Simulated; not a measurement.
Reactions of CH$_{4}$F$_{2}$OSi, SMILES `FCO[SiH2]F`.

Computed with an electronic-structure code on PBE0-D4/def2-TZVP structures; ΔE is electronic, products minus reactants. CCSD(T)/CBS adds triple-zeta CCSD(T) − MP2 to the extrapolated MP2 energy (def2 sets, frozen cores). This one scheme is used for every species. Elements past krypton have def2 core potentials. For Sn outer-core shells are correlated without core-valence functions, which leaves a few kJ/mol of doubt a bond. One conformer a species, not always the lowest.

(1) Order these by ΔE at CCSD(T)/CBS, lowest first. (Best estimate.)
A. `FCO[SiH2]F` + `CO[CH2][AlH][OH]` → `COC[SiH2]F` + `[OH][AlH][O]CF`
B. `FCO[SiH2]F` + `C=C[SiH2]O` → `C=C[SiH2]O[SiH2]F` + `OCF`
C. `FCO[SiH2]F` + `BO` → `BO[SiH2]F` + `OCF`
D. `FCO[SiH2]F` + `N[SiH3]` → `F[SiH2]N[SiH3]` + `OCF`
E. `FCO[SiH2]F` + `FC[NH][SnH3]` → `FCN[SiH2]F` + `FC[O][SnH3]`
F. `FCO[SiH2]F` + `C=N` → `C=N[SiH2]F` + `OCF`
G. `FCO[SiH2]F` + `C[CH2][Al]([NH2])[OH]` → `O[SiH2]OCF` + `C[CH2][Al]([NH2])[F]`

Largest T1 diagnostic: 0.014, for `BO`.

## Answers

(1) A (-0.45 eV), B (-0.30 eV), G (-0.14 eV), C (+0.01 eV), E (+0.09 eV), D (+0.22 eV), F (+0.54 eV).

Wall-clock times of runs on species here: PBE0-D4/def2-TZVP vibrational analysis (15 runs), 11 s to 4 min each. They ran on 2 to 4 threads of various AMD EPYC, Arm Neoverse and Intel Xeon processors (where recorded), plus one NVIDIA H100 GPU for 2 of the runs. Some shared hosts and GPUs; development build.
